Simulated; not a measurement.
The numbers below are computed, except where a source is named.
Species: Rn2+. Configuration: [Hg] 6p4.

Level of theory: scalar-relativistic Kohn-Sham, LDA (Slater exchange, Perdew-Wang correlation), spin-polarised, spherical densities, finite nucleus; open shells are filled with parallel spins first (spin-orbit coupling, left out, can overturn this in heavy ions); Fermi nuclear charge, rms radius 5.6915 fm (a radial shooting solver on a logarithmic mesh with Libxc functionals).

Energy parts (eV):
total: -640393.14
kinetic: 733586.21
electron-nucleus: -1604788.01
Hartree: 241874.90
exchange-correlation: -11066.23

Orbitals (lengths in bohr, moments of r in powers of bohr):
orbital	occ.	eigenvalue (eV)	<r>
1s up	1	-98496.96	0.01505
1s down	1	-98496.90	0.01505
2s up	1	-17955.89	0.06330
2s down	1	-17955.86	0.06330
2p up	3	-15242.42	0.05801
2p down	3	-15242.38	0.05801
3s up	1	-4418.700	0.1633
3s down	1	-4418.666	0.1633
3p up	3	-3651.069	0.1660
3p down	3	-3651.031	0.1660
3d up	5	-2912.405	0.1506
3d down	5	-2912.371	0.1506
4s up	1	-1067.782	0.3570
4s down	1	-1067.729	0.3570
4p up	3	-816.2593	0.3819
4p down	3	-816.2018	0.3819
4d up	5	-539.2545	0.3990
4d down	5	-539.1915	0.3990
4f up	7	-237.1147	0.4072
4f down	7	-237.0471	0.4071
5s up	1	-221.6291	0.7683
5s down	1	-221.4861	0.7682
5p up	3	-147.8541	0.8702
5p down	3	-147.6909	0.8697
5d up	5	-66.3357	1.075
5d down	5	-66.0217	1.071
6s up	1	-41.3294	1.806
6s down	1	-40.2122	1.800
6p up	3	-25.7475	2.236
6p down	1	-24.5241	2.248

The highest occupied level is 6p down at -24.524 eV. Summed over all electrons, <r^2> = 55.80 bohr^2, which gives a Langevin (diamagnetic) susceptibility term of -44.2 x 10^-6 cm^3/mol. The density falls to 0.001 e/bohr^3 at r = 4.00 bohr.

Timing: the run behind this needed 0.42 s on one thread (processor not recorded).
